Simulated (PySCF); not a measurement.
Work out the structure from these simulated measurements.

Formula: CH7GeNS.

| Property | Result |
| --- | --- |
| Dipole | 3.54 D [CAM-B3LYP/def2-SVPD] |
| Valence photoelectron | vertical ionisation energy: 9.04 eV [ΔSCF CAM-B3LYP/def2-SVPD] |
| Polarisability | 75.7 au [CAM-B3LYP/def2-SVPD] |
| 13C NMR | chemical shifts (computed TMS as zero) by class: 30.3 (1 C) ppm [GIAO PBE0/pcSseg-1] |
| NMR, other nuclei | isotropic shieldings of nuclei other than C and H, by class: 240 (1 N), 830 (1 S), 1409 (1 Ge) ppm [GIAO PBE0/pcSseg-1] |
| Rotational structure | rotational constants A, B, C: 4.169, 2.834, 1.814 GHz [PBE0-D3(BJ)/def2-SVP] |
| Triplet | lowest triplet excitation (Tamm–Dancoff): 5.26 eV [TDA CAM-B3LYP/def2-SVPD] |
| UV, strongest line | among the 10 lowest singlet transitions: S9 at 7.61 eV (163 nm, f = 0.156) [TDDFT CAM-B3LYP/def2-SVPD] |
| 1H NMR | chemical shifts (computed TMS as zero) by class: 4.76 (2 H), 3.42 (1 H), 2.44 (2 H), 0.30 (2 H) ppm [GIAO PBE0/pcSseg-1] |
| UV, first state | lowest singlet excitation: 5.69 eV (218 nm, f = 0.022) [TDDFT CAM-B3LYP/def2-SVPD] |

Electronic properties: PySCF, gas phase, density fitting. Levels stand in brackets. Geometry: PBE0-D3(BJ)/def2-SVP, one conformer, isolated molecule. The calculation is non-relativistic and has no spin–orbit coupling, an omission that weighs most on germanium. NMR values are class means; diastereotopic atoms form classes of their own.

Task: Propose a structure and show how it fits.

Result: Numbering: `[NH2:1][CH2:2][GeH2:3][SH:4]`. The one carbon: sp3 carbon bound to nitrogen [C2] (30.3 ppm). Hydrogen classes from least to most shielded: 2 H on a germanium bonded to C, S and 2 H, Ge3 (4.76 ppm), 1 H on a sulfur bonded to Ge and H, S4 (3.42 ppm), 2 H on an sp3 carbon bound to nitrogen, C2 (2.44 ppm, a mean of values up to 0.6 ppm apart in this geometry), 2 H on a primary amine nitrogen, N1 (0.30 ppm, a mean of values up to 1.1 ppm apart in this geometry). The other shieldings belong to: 240 ppm, primary amine nitrogen [N1]; 830 ppm, sulfur bonded to Ge and H [S4]; 1409 ppm, germanium bonded to C, S and 2 H [Ge3]. The first electron is taken from the HOMO, whose largest Löwdin shares are 0.71 on the sulfur bonded to Ge and H, 0.10 on the germanium bonded to C, S and 2 H and 0.06 on the S–H hydrogen. The optimised geometry has point group C1 and is an asymmetric top. Structure: `N[CH2][GeH2][SH]`. Computed isomers that give other values at the same levels: `C[S][GeH2][NH2]` (rotational constant A: 5.990 GHz; this holds for the one conformer computed); `C[NH][GeH2][SH]` (1H chemical shifts (computed TMS as zero) by class: 5.13 (2 H), 2.68 (3 H), 0.08 (1 H), -0.16 (1 H) ppm). The assignments are read from this structure; whether some other isomer fits the data as well wasn't checked. NMR values of atoms bound to Ge lack the spin–orbit term that these neighbours bring.

Conformer computed: `[NH2:1][CH2:2][GeH2:3][SH:4]`: N1–C2–Ge3–S4 -43°, H–N1–C2–Ge3 165°, H–N1–C2–Ge3 -75°, H–S4–Ge3–C2 22°.

Wall times with 11 atoms in the input: PBE0/pcSseg-1 NMR shielding (2 runs), 10 to 12 s each; PBE0-D3(BJ)/def2-SVP geometry optimisation (2 runs), 30 to 39 s each; TDDFT CAM-B3LYP/def2-SVPD, 78 s. They ran on one thread of Arm Neoverse V2 (where recorded). This isn't a like-for-like benchmark. Some hosts were shared with other jobs.
